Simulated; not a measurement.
Pa XCI, configuration 1s1.

Method: Dirac Kohn-Sham, PBE, spin-unpolarised, spherical densities, finite nucleus; Fermi nuclear charge, rms radius 5.6995 fm; computed with a radial shooting solver on a logarithmic mesh with Libxc functionals.

Energy parts (eV):
| part | energy |
|---|---|
| total | -128608.75 |
| kinetic | 170886.81 |
| electron-nucleus | -299649.17 |
| Hartree | 949.47 |
| exchange-correlation | -795.86 |

Orbitals (lengths in bohr, moments of r in powers of bohr; r(90%) holds 90 % of the orbital's charge):
orbital  occ.  eigenvalue (eV)  r(90%)  small-component weight
1s1/2       1        -127862.4  0.0254                1.26e-01

The highest occupied level is 1s1/2 at -127862 eV. The electron density at the nucleus is 2.331e+06 e/bohr^3. The density falls to 0.001 e/bohr^3 at r = 0.10 bohr.

The calculation behind this took 0.02 s (wall time) on one thread (processor not recorded).
